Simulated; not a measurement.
Species: No XIII. Configuration: [Rn] 5f4. Calculated with a radial shooting solver on a logarithmic mesh with Libxc functionals: Dirac Kohn-Sham, exchange-only PBE, spin-unpolarised, spherical densities, finite nucleus; open shells fill j = l - 1/2 first; Fermi nuclear charge, rms radius 5.9 fm (estimated from 0.836 A^(1/3) + 0.57 fm).

Radial electron density D(r) = 4 pi r^2 rho(r):

r (bohr)  D(r) (e/bohr)
0.001535          65.90
0.001773          76.22
0.002048          87.48
0.002365          99.50
0.002731          112.0
0.003129          124.0
0.003613          136.3
0.004173          147.6
0.004819          157.2
0.005521          164.2
0.006377          168.5
0.007364          169.5
0.008505          167.1
0.009822          161.9
0.01125           155.6
0.013             149.5
0.01501           146.1
0.01733           147.7
0.02002           155.3
0.02293           167.5
0.02649           183.0
0.03059           196.4
0.03533           202.6
0.0408            198.8
0.04674           187.3
0.05398           173.1
0.06234           165.8
0.072             171.3
0.08315           186.7
0.09526           199.7
0.11              198.6
0.1271            178.2
0.1467            149.7
0.1695            132.3
0.1942            134.8
0.2242            147.8
0.259             150.5
0.2991            131.1
0.3454            98.20
0.3957            71.69
0.457             58.03
0.5278            54.20
0.6095            49.83
0.6983            41.56
0.8064            31.46
0.9314            23.48
1.076             17.69
1.242             12.49
1.423             7.740
1.644             3.725
1.898             1.363
2.192            0.3637
2.532           0.06705
2.9            0.009192
3.35          0.0007019

D(r) has 4 maxima, at r = 0.00713, 0.0359, 0.102, 0.247 bohr, and minima at 0.0155, 0.0633, 0.178 bohr, inside which lie 2.14, 10.76, 30.23 electrons.

Time and hardware: the calculation behind this took 0.2 s (wall time) on one thread (processor not recorded).
